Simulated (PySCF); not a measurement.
Match the calculated data to a structure.

All candidates are C7H6F2.

* Dipole: 2.45 D [PBE0/pcSseg-1]
* 13C NMR: chemical shifts (computed TMS as zero) by class: 142.4 (1 C), 136.5 (1 C), 134.2 (2 C), 133.0 (2 C), 122.8 (1 C) ppm [GIAO PBE0/pcSseg-1]
* NMR, other nuclei: isotropic shieldings of nuclei other than C and H, by class: 287 (2 F) ppm [GIAO PBE0/pcSseg-1]
* 1H NMR: chemical shifts (computed TMS as zero) by class: 7.93 (2 H), 7.81 (1 H), 7.80 (2 H), 6.79 (1 H) ppm [GIAO PBE0/pcSseg-1]
* Rotational structure: rotational constants A, B, C: 3.676, 1.079, 0.978 GHz [GFN2-xTB]

Gas-phase values; electronic properties from PySCF, density fitting. Levels stand in brackets. One conformer (not necessarily the lowest) at the GFN2-xTB geometry, without solvent, vibrations or thermal averaging. NMR values are class means; diastereotopic atoms form classes of their own.

Problem. Which candidate is it?
A. `C=C1C(CF)=C/C1=C/F`
B. `FC(F)c1ccccc1`
C. `C#C[C@@]1(F)CC=C1CF`

Solution. B. It is `FC(F)c1ccccc1`. Numbering: `[F:1][CH:2]([F:3])[c:4]1[cH:5][cH:6][cH:7][cH:8][cH:9]1`. Its formula, C7H6F2, gives 4 degrees of unsaturation: 1 ring and 3 π bonds in the structure found (Kekulé form). 7 carbons fall into 5 classes; from least to most shielded: substituted aromatic carbon [C4] (142.4 ppm), aromatic CH carbon [C7] (136.5 ppm), aromatic CH carbon [C6/C8] (134.2 ppm, 2 C), aromatic CH carbon [C5/C9] (133.0 ppm, 2 C), CHF2 carbon [C2] (122.8 ppm). Hydrogen classes from least to most shielded: 2 H on the ortho carbons, C5/C9 (7.93 ppm, a mean of values up to 0.7 ppm apart in this geometry), 1 H on the para carbon, C7 (7.81 ppm), 2 H on the meta carbons, C6/C8 (7.80 ppm), 1 H on a CHF2 carbon, C2 (6.79 ppm). The other shieldings belong to: 287 ppm, fluorine of a CF2 group [F1/F3]. By its constants the optimised geometry is an asymmetric top.

The others, at the same levels:
- `C=C1C(CF)=C/C1=C/F` fails: it has 7 carbon classes against 5; its computed 13C shifts are 158.9 (1 C), 149.6 (1 C), 145.2 (1 C), 142.2 (1 C), 130.6 (1 C), 104.9 (1 C), 83.2 (1 C) ppm, 1H shifts are 7.00 (1 H), 6.86 (1 H), 5.67 (2 H), 5.38 (1 H), 5.03 (1 H) ppm and rotational constant A is 4.049 GHz (against 3.676 GHz).
- `C#C[C@@]1(F)CC=C1CF` fails: it has 7 carbon classes against 5; its computed 13C shifts are 156.7 (1 C), 140.9 (1 C), 87.2 (1 C), 84.8 (1 C), 83.9 (1 C), 82.4 (1 C), 47.4 (1 C) ppm, 1H shifts are 6.61 (1 H), 5.54 (1 H), 5.48 (1 H), 3.07 (1 H), 2.94 (1 H), 2.20 (1 H) ppm and rotational constant A is 2.375 GHz (against 3.676 GHz).

Each candidate is one conformer, not necessarily the lowest. The conformers computed, where there is a choice (atom-mapped SMILES and torsion angles):
- `[F:1][CH:2]([F:3])[c:4]1[cH:5][cH:6][cH:7][cH:8][cH:9]1`: F1–C2–C4–C5 -61°
- `[CH2:1]=[C:2]1[C:3]([CH2:4][F:5])=[CH:6]/[C:7]1=[CH:8]/[F:9]`: C2–C3–C4–F5 180°
- `[CH:1]#[C:2][C@@:3]1([F:4])[CH2:5][CH:6]=[C:7]1[CH2:8][F:9]`: C6–C7–C8–F9 4°

Run times: 5 timed runs behind this (inputs of 15 atoms) took 25 s to 1.8 min of wall time each (median 51 s), on one thread of Intel Xeon at 2.7 GHz (where recorded). Some hosts were shared with other jobs, which can slow a run.
